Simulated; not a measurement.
Results at the PBE0-D4/def2-TZVP geometry: HOMO energy (B3LYP/def2-TZVPP) -6.79 eV; HOMO–LUMO gap (PBE0/def2-TZVPP) 7.03 eV; LUMO energy (ωB97M-V/def2-TZVPP) 1.84 eV.

Each molecule was computed in one conformer, which needn't be the lowest.

Task: Which molecule gave them?
A. `[CH3][Ge]([CH3])([SH])[SH]`
B. `[F][Ge]([SH])([Cl])[Cl]`
C. `O=C=[N][GeH3]`
D. `[CH3][Ge]([CH3])([CH3])[CH3]`

Result: A. The others give `[CH3][Ge]([CH3])([CH3])[CH3]`: -7.85, 8.92, 2.19; `[F][Ge]([SH])([Cl])[Cl]`: -8.26, 6.78, 0.32; `O=C=[N][GeH3]`: -8.17, 8.42, 1.80.

B3LYP here is the variant with VWN-RPA as its local correlation; programs differ in this.

Wall times of runs on species here: PBE0-D4/def2-TZVP vibrational analysis (2 runs), 85 s to 2 min each. They ran on 2 to 4 threads of AMD EPYC 7R13 or Arm Neoverse V1. Shared hosts; development build.
